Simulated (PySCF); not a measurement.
## Inner-shell spinors of the heavy atoms in SMILES BrC(=C)N(C)C, C₄H₈BrN

Atom-mapped SMILES (the numbers label the heavy atoms): `[CH2:1]=[C:2]([Br:3])[N:4]([CH3:5])[CH3:6]`. Each H is labelled by its parent atom. Ha(C1) is cis to Br3; Hb(C1) is trans to Br3.

Calculated values (PySCF 2.14.0): core levels, PBE0/pcJ-1 (dyall-v2z on Br), isolated molecule, Gaussian nuclear model, structure from PBE0-D3(BJ)/def2-SVP.

Spinor energies are not binding energies: they lack relaxation and carry the functional's self-interaction error, while the splittings of deep shells compare well with spectra.

**Question.** List the spinor energies −ε of Br3 between 25 eV and 9 keV with their spin–orbit splittings (two-component X2C with spin–orbit coupling (screened-nuclear two-electron part)).

**Answer.** 
```json
{"shell": "2s", "−ε (eV)": "1753.8", "splitting (eV)": ""}
{"shell": "2p1/2", "−ε (eV)": "1577.5", "splitting (eV)": "47.35"}
{"shell": "2p3/2", "−ε (eV)": "1530.1", "splitting (eV)": ""}
{"shell": "3s", "−ε (eV)": "246.84", "splitting (eV)": ""}
{"shell": "3p1/2", "−ε (eV)": "185.14", "splitting (eV)": "6.94"}
{"shell": "3p3/2", "−ε (eV)": "178.20", "splitting (eV)": ""}
{"shell": "3d3/2", "−ε (eV)": "71.21", "splitting (eV)": "1.09"}
{"shell": "3d5/2", "−ε (eV)": "70.12", "splitting (eV)": ""}
```

**Question.** What binding energies does ΔSCF with one localised hole give?

**Answer.** 
```
atom   line  binding energy (eV)  −ε less binding energy (eV)  partner line (eV)
 Br3  3d5/2                75.60                        -5.47        3d3/2 76.69
```

−ε falls short of the binding energy where the functional's self-interaction lifts the orbital by more than relaxation lowers the ion. The partner line adds the orbital splitting. Absolute values are off by a few eV, shifts between compounds are better.

The PySCF run behind this (14 atoms in its input) needed 90 s (wall time) on one thread of Intel Xeon 6975P-C, with a peak memory of 1.5 GiB. The host was shared, so the time is rough.
